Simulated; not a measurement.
Sg3+, 103 electrons, occupied as [Rn] 5f14 6d3 (the NIST ground configuration).

All-electron calculation, Dirac Kohn-Sham, PBE, spin-unpolarised, spherical densities, finite nucleus; open shells fill j = l - 1/2 first; Fermi nuclear charge, rms radius 5.97 fm (estimated from 0.836 A^(1/3) + 0.57 fm). Program: a radial shooting solver on a logarithmic mesh with Libxc functionals.

Energy parts (hartree):
| part | energy |
|---|---|
| total | -40743.8173 |
| kinetic | 54954.9136 |
| electron-nucleus | -109774.9758 |
| Hartree | 14704.3248 |
| exchange-correlation | -628.0798 |

Orbitals (lengths in bohr, moments of r in powers of bohr; r(90%) holds 90 % of the orbital's charge):
1s1/2: occ. 2; eigenvalue (hartree) -6068.907; <r^4> 8.828e-08; r(90%) 0.0205
2s1/2: occ. 2; eigenvalue (hartree) -1201.647; <r^4> 0.00001101; r(90%) 0.0718
2p1/2: occ. 2; eigenvalue (hartree) -1167.440; <r^4> 5.923e-06; r(90%) 0.0611
2p3/2: occ. 4; eigenvalue (hartree) -874.5211; <r^4> 0.00001509; r(90%) 0.0775
3s1/2: occ. 2; eigenvalue (hartree) -317.3417; <r^4> 0.0003930; r(90%) 0.175
3p1/2: occ. 2; eigenvalue (hartree) -300.9726; <r^4> 0.0003217; r(90%) 0.167
3p3/2: occ. 4; eigenvalue (hartree) -231.0522; <r^4> 0.0006321; r(90%) 0.197
3d3/2: occ. 4; eigenvalue (hartree) -205.3918; <r^4> 0.0003853; r(90%) 0.175
3d5/2: occ. 6; eigenvalue (hartree) -192.6452; <r^4> 0.0004606; r(90%) 0.183
4s1/2: occ. 2; eigenvalue (hartree) -88.22600; <r^4> 0.007492; r(90%) 0.362
4p1/2: occ. 2; eigenvalue (hartree) -80.39248; <r^4> 0.007322; r(90%) 0.361
4p3/2: occ. 4; eigenvalue (hartree) -60.92423; <r^4> 0.01318; r(90%) 0.418
4d3/2: occ. 4; eigenvalue (hartree) -48.65965; <r^4> 0.01279; r(90%) 0.417
4d5/2: occ. 6; eigenvalue (hartree) -45.34106; <r^4> 0.01483; r(90%) 0.432
4f5/2: occ. 6; eigenvalue (hartree) -29.19491; <r^4> 0.01285; r(90%) 0.418
4f7/2: occ. 8; eigenvalue (hartree) -28.24268; <r^4> 0.01377; r(90%) 0.426
5s1/2: occ. 2; eigenvalue (hartree) -22.12124; <r^4> 0.1150; r(90%) 0.714
5p1/2: occ. 2; eigenvalue (hartree) -18.74705; <r^4> 0.1288; r(90%) 0.735
5p3/2: occ. 4; eigenvalue (hartree) -13.44215; <r^4> 0.2343; r(90%) 0.854
5d3/2: occ. 4; eigenvalue (hartree) -8.51743; <r^4> 0.3349; r(90%) 0.936
5d5/2: occ. 6; eigenvalue (hartree) -7.74645; <r^4> 0.3953; r(90%) 0.976
6s1/2: occ. 2; eigenvalue (hartree) -4.29650; <r^4> 2.441; r(90%) 1.53
6p1/2: occ. 2; eigenvalue (hartree) -3.20204; <r^4> 3.562; r(90%) 1.69
6p3/2: occ. 4; eigenvalue (hartree) -2.27338; <r^4> 7.719; r(90%) 2.05
5f5/2: occ. 6; eigenvalue (hartree) -2.14618; <r^4> 1.353; r(90%) 1.32
5f7/2: occ. 8; eigenvalue (hartree) -2.01001; <r^4> 1.530; r(90%) 1.36
6d3/2: occ. 3; eigenvalue (hartree) -1.09355; <r^4> 29.21; r(90%) 2.88
6d5/2: occ. 0; eigenvalue (hartree) -1.02528; <r^4> 35.99; r(90%) 3.04

The highest occupied level is 6d3/2 at -29.757 eV. Summed over all electrons, <r^2> = 51.10 bohr^2, which gives a Langevin (diamagnetic) susceptibility term of -40.5 x 10^-6 cm^3/mol. For comparison, the ionisation energy in NIST's Atomic Spectra Database is 35.5 eV (semi-empirical). In exact Kohn-Sham theory the highest level is minus the ionisation energy, but local and semilocal functionals leave it too shallow, through self-interaction and a potential that decays too fast; potentials with the right tail come closer. The electron density at the nucleus is 2.052e+07 e/bohr^3. The density falls to 0.001 e/bohr^3 at r = 3.61 bohr.

Beside tabulated values, note that spin-unpolarised runs miss the spin-polarisation part of the exchange energy of open shells.

Cost: the run behind this took 0.2 s of wall time on one thread (processor not recorded).
